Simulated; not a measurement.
Species: He. Configuration: 1s1 2p1 (not the ground configuration).

Calculated with a radial shooting solver on a logarithmic mesh with Libxc functionals: scalar-relativistic Kohn-Sham, MS2 meta-GGA, spin-polarised, spherical densities, finite nucleus; open shells are filled with parallel spins first; meta-GGA in the generalised Kohn-Sham scheme; Gaussian nuclear charge, rms radius 1.6755 fm.

Energy parts (Ry):
part                    energy
total                 -4.28264
kinetic                4.26107
electron-nucleus      -9.05180
Hartree                1.97275
exchange-correlation  -1.46467

Orbitals (lengths in bohr, moments of r in powers of bohr; r(max) is where P^2 peaks; r(90%) holds 90 % of the orbital's charge):
orbital,occ.,eigenvalue (Ry),r(90%),r(max),<r^2>,<r^4>
1s up,1,-2.64147,1.36,0.4978,0.7802,1.592
2p up,1,-0.12720,7.63,3.797,27.02,1437

The highest occupied level is 2p up at -1.731 eV. The spin density at the nucleus is 2.559 e/bohr^3 (1s 2.559). The electron density at the nucleus is 2.559 e/bohr^3 (large components only). Summed over all electrons, <r^2> = 27.80 bohr^2, which gives a Langevin (diamagnetic) susceptibility term of -22 x 10^-6 cm^3/mol. The density falls to 0.001 e/bohr^3 at r = 3.98 bohr.

Empty levels of this run are not shown, since the potential may be unsettled where no density lies.

Cost: the calculation behind this needed 0.1 s on one thread (processor not recorded).
